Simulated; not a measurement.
InCl2(CCH) (C2HCl2In). Total charge 0; triplet. Geometry r2SCAN-D4/def2-SVP, that of the neutral singlet; atoms count from 1.

```xyz
6

In    0.925   -0.198    0.737
Cl    3.069   -0.682   -0.043
Cl    0.738   -0.127    3.060
C    -0.674    0.141   -0.528
C    -1.614    0.345   -1.282
H    -2.444    0.523   -1.944
```

In the def2 sets In takes a core potential; there is no spin–orbit coupling. At PBE0-D4/def2-TZVP a singlet of charge 0 lies 4.59 eV below the triplet at the same geometry.

Problem. Estimate the Mulliken populations from the PBE0/def2-TZVP orbitals of the program.

Solution. 
| atom | charge (e) | spin (α − β) |
| --- | --- | --- |
| In1 | 0.75 | 0.32 |
| Cl2 | -0.37 | 0.00 |
| Cl3 | -0.37 | 0.00 |
| C4 | -0.20 | 0.75 |
| C5 | -0.04 | 0.97 |
| H6 | 0.23 | -0.04 |
Mulliken values depend strongly on the basis.

Problem. Where does the spin sit?

Solution. Summed by element: In 0.32, Cl 0.01, C 1.72, H -0.04, of 2 unpaired in all. Largest on single atoms: C5 0.97, C4 0.75, In1 0.32.

Problem. And the Mayer bond orders between heavy atoms (over 0.3)?

Solution. In1–Cl2 0.97 (2.33 Å); In1–Cl3 0.97 (2.33 Å); In1–C4 1.23 (2.07 Å); C4–C5 1.76 (1.22 Å).
